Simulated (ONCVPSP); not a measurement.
## How hard is this promethium (Pm) ONCV potential?

```json
{
  "Element": "Pm (Z = 61)",
  "Generator": "ONCVPSP 4.0.1",
  "Type": "optimised norm-conserving Vanderbilt (ONCV)",
  "Functional": "PBE",
  "Relativity": "scalar-relativistic",
  "Frozen core": "[Kr] 4d10",
  "Valence charge": "15",
  "Reference configuration": "4f5 5s2 5p6 6s2",
  "Partial waves": "5s+6s: rc 2.75 bohr, ncon 4, nbas 7, qcut 5.2 1/bohr, 2 projectors; 5p: rc 1.80 bohr, ncon 4, nbas 7, qcut 3.9 1/bohr, 2 projectors, debl 0.5 Ha; d scattering state at 0.24 Ha: rc 2.60 bohr, ncon 4, nbas 7, qcut 4.2 1/bohr, 1 projector; 4f: rc 1.70 bohr, ncon 3, nbas 7, qcut 8.2 1/bohr, 3 projectors, debl 1.2 Ha",
  "Local potential": "polynomial inside 1.20 bohr (lpopt 5, dvloc0 0 Ha)",
  "Core correction": "Teter function, fcfact 3.25, rcfact 1.2"
}
```

In the p channel the program set the typed energies aside and used -0.833, 0.250 Ha. In the d channel the program set the typed energies aside and used 0.050 Ha.

Question: For each optimised wave give the share of its norm inside rc, the residual kinetic energy above qcut (Ha) and the cutoffs (Ha) for errors of 10, 1, 0.1 and 0.01 mHa per electron.

Answer:

```csv
wave,norm inside rc,residual KE,10 mHa,1 mHa,0.1 mHa,0.01 mHa
5s,0.986,5.5e-08,2.6,6.7,8.8,10.4
6s,0.117,1.8e-07,2.0,6.5,9.1,10.9
5p,0.627,7.8e-03,5.4,36.3,45.1,61.1
p projector 2,0.102,3.1e-03,4.1,11.3,34.3,57.6
d projector 1,0.072,9.4e-06,3.2,5.3,7.1,9.2
4f,0.866,9.7e-04,29.3,34.8,103.3,not reached
f projector 2,0.146,2.4e-03,30.4,42.1,94.4,150.2
f projector 3,0.153,7.1e-03,32.8,47.6,115.8,198.0
```

The occupied waves need 36 Ha and 103 Ha for 1 and 0.1 mHa. Note: ghosts flagged at negative energy: s at -52.0 eV; GHOST(+) flagged for p at 139.0 eV. A true bound ghost makes a file unfit for plane-wave use. Tests left out (the all-electron energies of this program are off by 10 to 40 meV for near-neutral 4f atoms).

The ONCVPSP run behind this took 9.4 s of wall time on one thread (processor not recorded).
